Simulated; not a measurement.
C₄H₁₁As, charge +1, doublet, at a GFN2-xTB geometry (a state made from the parent by changing its charge; the spin is typed, not shown lowest); the program with PBE0/3-21G.

The input:
Input:
```yaml
crystal:
  periodic: [false, false, false]
  atoms:
    - {symbol: C, position_ang: [-0.80984555, 1.24450411, 1.20870427]}
    - {symbol: C, position_ang: [-0.90039950, -0.03396298, 0.42999532]}
    - {symbol: C, position_ang: [-0.88847495, -1.28716381, 1.25161813]}
    - {symbol: C, position_ang: [-1.87755039, -0.02436160, -0.70603324]}
    - {symbol: As, position_ang: [1.07430019, -0.02712157, -0.55890041]}
    - {symbol: H, position_ang: [-1.74251013, 1.36912624, 1.77017523]}
    - {symbol: H, position_ang: [-0.71496318, 2.12099298, 0.56450648]}
    - {symbol: H, position_ang: [-0.00385400, 1.23021947, 1.94539946]}
    - {symbol: H, position_ang: [-0.81359940, -2.17832436, 0.62641352]}
    - {symbol: H, position_ang: [-1.82762908, -1.36585097, 1.80581870]}
    - {symbol: H, position_ang: [-0.07996495, -1.28614712, 1.98501510]}
    - {symbol: H, position_ang: [-1.79977806, -0.92831113, -1.31210083]}
    - {symbol: H, position_ang: [-1.75402734, 0.85399269, -1.34232098]}
    - {symbol: H, position_ang: [-2.89544869, 0.00568892, -0.30819521]}
    - {symbol: H, position_ang: [1.10702891, 1.39269227, -1.02032986]}
    - {symbol: H, position_ang: [1.93046225, 0.28683881, 0.62362492]}
basis:
  gaussian:
    orbitals: 3-21G.json
hamiltonian:
  xc: pbe0
total_charge: 1
magnetization: {spin_polarized: true, initial_magnetization: 1}
```
The basis file holds 3-21G in the JSON format of the Basis Set Exchange.

The log (banner, timings and long lists left out):

```
Functional definition: PBE0
923 factors; integrals over basis functions are off by at most 9.5e-4 eV
mean field evaluation 1: about -64817.6181 eV, gradient 5.1e1 eV
mean field evaluation 2: about -64789.7239 eV, gradient 7.9e1 eV
mean field evaluation 4: about -64831.4621 eV, gradient 5.7e0 eV
mean field evaluation 8: about -64831.6739 eV, gradient 3.1e-1 eV
mean field evaluation 16: about -64831.6755 eV, gradient 5.1e-4 eV
mean field -64831.67553354 eV, -2382.5201313694 hartree, gradient 7.4e-5 eV, S^2 0.754739; 0 other end points of the search recorded, 0 dependent functions left out
reference -64831.67555645 eV, -2382.5201322116 hartree; 34, 33 occupied and 47, 48 virtual orbitals, 923 factors
Total energy: -64831.67555645 eV, -2382.5201322116 hartree
```
